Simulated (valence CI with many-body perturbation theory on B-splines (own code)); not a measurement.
E1 transitions of Fr73+

Method: configuration interaction combined with many-body perturbation theory (CI+MBPT): four valence electrons over a frozen Dirac-Fock core [Ne], radial functions for each j: 11 s, 11 p, 10 d, 8 f, 5 g, 2 h, with the one-electron correlation potential Σ1 (screened to all orders), the two-electron term Σ2, the three-electron term Σ3, Breit, model QED; selected single and double excitations, second order for the rest, scaled by the run's own slope (own B-spline code, finite nucleus).

The last digits are not significant, and no measured levels were compared; by estimate large intervals hold to a few tenths of a per cent, small ones and those within an open d or f shell to about a per cent. Among the levels kept, up to 590 cm⁻¹ of a level comes from second order outside the variational space, and about a tenth of that is noise between levels of different J, which matters for small intervals.

Lines 1 to 50 of 553 in falling wavelength, among levels below 237.50 Ry, chosen from the strongest by gf and those to the six lowest levels. Wavelengths and rates use the calculated energies. Electric multipoles are in the length gauge with retardation, E1 and E2 with the static RPA response of the core. Weak lines are less certain than strong ones. Lines between different terms over intervals too small for the method are left out, as are lines whose strength nearly cancels. The highest levels of a list are the least certain.

Levels are named by their leading jj configuration (3d3/2^4 stands for four electrons in 3d with j = 3/2), which in mixed levels can hold well under half, so a name can repeat and another be missing. Letters in brackets count levels of one name in rising energy.

```
λ vac (nm)                           Upper                           Lower   A (s⁻¹)  S (a.u.) with core polarisation  S without
     6.868      (3s 3p1/2 3d3/2 3d5/2) J=5          (3s^2 3d3/2 3d5/2) J=4  2.01e+10                         3.54e-02   3.58e-02
     6.793       (3p1/2 3p3/2^2 3d3/2) J=4      (3s 3p3/2^2 3d3/2) J=3 [b]  1.16e+10                         1.61e-02   1.63e-02
     6.702      (3s 3p1/2 3p3/2 3d3/2) J=4          (3s^2 3p3/2 3d3/2) J=3  1.61e+10                         2.15e-02   2.18e-02
     6.028       (3p1/2^2 3d3/2 3d5/2) J=4  (3s 3p1/2 3d3/2 3d5/2) J=3 [d]  2.74e+10                         2.67e-02   2.70e-02
     5.976  (3s 3p1/2 3d3/2 3d5/2) J=3 [c]          (3s^2 3d3/2 3d5/2) J=2  1.81e+10                         1.34e-02   1.35e-02
     5.943          (3s 3p1/2 3d5/2^2) J=5              (3s^2 3d5/2^2) J=4  4.38e+10                         4.99e-02   5.05e-02
     5.897      (3s 3p1/2 3p3/2 3d5/2) J=5          (3s^2 3p3/2 3d5/2) J=4  3.32e+10                         3.69e-02   3.74e-02
     5.877          (3s 3p1/2^2 3p3/2) J=2          (3s^2 3p1/2 3p3/2) J=2  2.03e+10                         1.02e-02   1.03e-02
     5.848          (3s 3p1/2 3p3/2^2) J=3              (3s^2 3p3/2^2) J=2  2.41e+10                         1.67e-02   1.69e-02
     5.827      (3s 3p1/2 3d5/2^2) J=3 [a]              (3s^2 3d5/2^2) J=2  3.91e+10                         2.67e-02   2.71e-02
     5.747  (3s 3p1/2 3p3/2 3d5/2) J=4 [c]          (3s^2 3p3/2 3d5/2) J=3  2.21e+10                         1.86e-02   1.89e-02
     5.720  (3s 3p1/2 3d3/2 3d5/2) J=4 [c]          (3s^2 3d3/2 3d5/2) J=4  2.12e+10                         1.77e-02   1.79e-02
     5.679       (3p1/2^2 3p3/2 3d5/2) J=4  (3s 3p1/2 3p3/2 3d5/2) J=3 [c]  2.38e+10                         1.93e-02   1.96e-02
     5.654  (3s 3p1/2 3p3/2 3d5/2) J=3 [b]          (3s^2 3p3/2 3d5/2) J=2  2.96e+10                         1.85e-02   1.88e-02
     5.652          (3s 3p1/2^2 3d5/2) J=3          (3s^2 3p1/2 3d5/2) J=3  2.77e+10                         1.73e-02   1.75e-02
     5.645       (3p1/2^2 3d3/2 3d5/2) J=4  (3s 3p1/2 3d3/2 3d5/2) J=4 [c]  2.15e+10                         1.72e-02   1.74e-02
     5.608  (3s 3p1/2 3p3/2 3d3/2) J=3 [c]          (3s^2 3p3/2 3d3/2) J=3  3.34e+10                         2.04e-02   2.06e-02
     5.591          (3s 3p1/2^2 3d5/2) J=3          (3s^2 3p1/2 3d5/2) J=2  4.46e+10                         2.69e-02   2.73e-02
     5.587          (3s 3p1/2^2 3p3/2) J=2          (3s^2 3p1/2 3p3/2) J=1  2.56e+10                         1.10e-02   1.12e-02
     5.517      (3s 3p1/2 3d5/2^2) J=2 [b]              (3s^2 3d5/2^2) J=2  4.31e+10                         1.79e-02   1.81e-02
     5.517       (3p1/2^2 3p3/2 3d3/2) J=3  (3s 3p1/2 3p3/2 3d3/2) J=3 [c]  3.24e+10                         1.88e-02   1.90e-02
     5.450          (3s 3p1/2^2 3d3/2) J=1          (3s^2 3p1/2 3d3/2) J=2  5.61e+10                         1.34e-02   1.36e-02
     5.443       (3p1/2^2 3p3/2 3d5/2) J=3  (3s 3p1/2 3p3/2 3d5/2) J=2 [c]  3.57e+10                         1.99e-02   2.01e-02
     5.439       (3p1/2^2 3p3/2 3d5/2) J=3  (3s 3p1/2 3p3/2 3d5/2) J=3 [d]  2.49e+10                         1.38e-02   1.40e-02
     5.438      (3s 3p1/2 3d5/2^2) J=4 [b]              (3s^2 3d5/2^2) J=4  3.50e+10                         2.50e-02   2.54e-02
     5.374  (3s 3p1/2 3d3/2 3d5/2) J=3 [d]          (3s^2 3d3/2 3d5/2) J=4  3.67e+10                         1.97e-02   2.00e-02
     5.366           (3p1/2^2 3d5/2^2) J=4      (3s 3p1/2 3d5/2^2) J=3 [b]  7.11e+10                         4.88e-02   4.94e-02
     5.349      (3s 3p1/2 3d5/2^2) J=3 [b]              (3s^2 3d5/2^2) J=4  4.49e+10                         2.37e-02   2.40e-02
     5.344       (3p1/2 3p3/2^2 3d3/2) J=4          (3s 3p3/2^2 3d3/2) J=4  2.85e+10                         1.93e-02   1.96e-02
     5.340   (3p1/2 3p3/2^2 3d3/2) J=3 [a]      (3s 3p3/2^2 3d3/2) J=2 [b]  2.30e+10                         1.21e-02   1.23e-02
     5.279           (3p1/2^2 3d5/2^2) J=4      (3s 3p1/2 3d5/2^2) J=4 [b]  5.87e+10                         3.84e-02   3.89e-02
     5.273  (3s 3p1/2 3p3/2 3d5/2) J=3 [d]          (3s^2 3p3/2 3d5/2) J=3  3.60e+10                         1.82e-02   1.85e-02
     5.252   (3p1/2 3p3/2^2 3d3/2) J=3 [a]      (3s 3p3/2^2 3d3/2) J=3 [a]  3.24e+10                         1.62e-02   1.64e-02
     5.238           (3p1/2^2 3d5/2^2) J=2      (3s 3p1/2 3d5/2^2) J=1 [a]  4.94e+10                         1.75e-02   1.78e-02
     5.237          (3s 3p1/2^2 3d5/2) J=2          (3s^2 3p1/2 3d5/2) J=3  6.23e+10                         2.21e-02   2.24e-02
     5.233          (3s 3p1/2^2 3d3/2) J=2          (3s^2 3p1/2 3d3/2) J=2  4.46e+10                         1.58e-02   1.60e-02
     5.206       (3p1/2^2 3d3/2 3d5/2) J=3  (3s 3p1/2 3d3/2 3d5/2) J=3 [b]  6.08e+10                         2.97e-02   3.00e-02
     5.201           (3p1/2^2 3d5/2^2) J=2      (3s 3p1/2 3d5/2^2) J=2 [b]  7.99e+10                         2.77e-02   2.81e-02
     5.161           (3p1/2^2 3d3/2^2) J=2          (3s 3p1/2 3d3/2^2) J=3  4.86e+10                         1.65e-02   1.67e-02
     5.148      (3s 3p1/2 3p3/2^2) J=2 [b]              (3s^2 3p3/2^2) J=2  4.08e+10                         1.37e-02   1.39e-02
     5.127          (3s 3p1/2^2 3p3/2) J=1          (3s^2 3p1/2 3p3/2) J=2  6.56e+10                         1.31e-02   1.33e-02
     5.096       (3p1/2^2 3d3/2 3d5/2) J=2  (3s 3p1/2 3d3/2 3d5/2) J=2 [b]  5.05e+10                         1.65e-02   1.67e-02
     5.087       (3p1/2^2 3p3/2 3d5/2) J=1  (3s 3p1/2 3p3/2 3d5/2) J=1 [c]  7.20e+10                         1.40e-02   1.42e-02
     5.074           (3p1/2^2 3d5/2^2) J=0      (3s 3p1/2 3d5/2^2) J=1 [b]  2.64e+11                         1.70e-02   1.73e-02
     5.067             (3p1/2 3p3/2^3) J=1                (3s 3p3/2^3) J=2  7.86e+10                         1.52e-02   1.54e-02
     5.062          (3s 3p1/2^2 3d3/2) J=1          (3s 3p1/2^2 3p3/2) J=1  2.34e+10                         4.49e-03   4.54e-03
     5.048   (3p1/2 3p3/2^2 3d3/2) J=2 [a]      (3s 3p3/2^2 3d3/2) J=2 [a]  3.58e+10                         1.14e-02   1.15e-02
     5.027      (3s 3p1/2 3d3/2^2) J=2 [a]  (3s 3p1/2 3p3/2 3d3/2) J=2 [b]  3.60e+10                         1.13e-02   1.14e-02
     5.012       (3p1/2^2 3p3/2 3d5/2) J=3  (3s 3p1/2 3p3/2 3d5/2) J=4 [c]  4.38e+10                         1.91e-02   1.93e-02
     4.955  (3s 3p1/2 3p3/2 3d5/2) J=3 [c]          (3s^2 3p3/2 3d5/2) J=4  5.09e+10                         2.14e-02   2.17e-02
```

The run behind this took 2 min of wall time on one thread of AMD EPYC 7R43 (Zen 3). The host was shared, so the time is rough.
